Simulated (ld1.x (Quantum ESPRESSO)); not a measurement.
Building the ultrasoft potential for americium (Am) (PBE, fully relativistic).

americium (Am), ultrasoft, made with ld1.x (Quantum ESPRESSO) 7.5 (PBE, fully relativistic). Core [Xe] 4f14 5d10, reference 5f7 6s2 6p6 6d0 7s2 7p0. Waves: 6s (bound): rcut 1.75, rcutus 2.30 bohr; 7s (bound): rcut 1.75, rcutus 2.30 bohr; 6p (bound): rcut 2.30, rcutus 2.70 bohr; 7p (bound, empty): rcut 2.30, rcutus 2.70 bohr; 6d (bound, empty): rcut 2.95, rcutus 3.90 bohr; 6d channel at 3.5 Ry: rcut 2.95, rcutus 3.90 bohr; 5f (bound): rcut 1.30, rcutus 1.65 bohr; 5f channel at 2.3 Ry: rcut 1.30, rcutus 1.65 bohr. Local part: all-electron potential smoothed inside 1.35 bohr (lloc = -1). Core correction: a·sin(br)/r model core, default radius (core density twice the valence density). Augmentation charge: built from norm-conserving waves at rcut, not smoothed further.

Open shells are filled in proportion to 2j + 1 (rel_dist='average').

Task: Does the generator finish with these settings?

Result: No. ld1.x (Quantum ESPRESSO) 7.5 stopped with "chargeps: negative rho": the pseudo-density turned negative during the self-consistent test, most likely because a state had been found with a wrong node count and its wave set to zero before. Before that it printed "Warning: n=2, l=1 expected 0 nodes, found 1".

The run behind this lasted 1.3 s of wall time on one thread (processor not recorded).
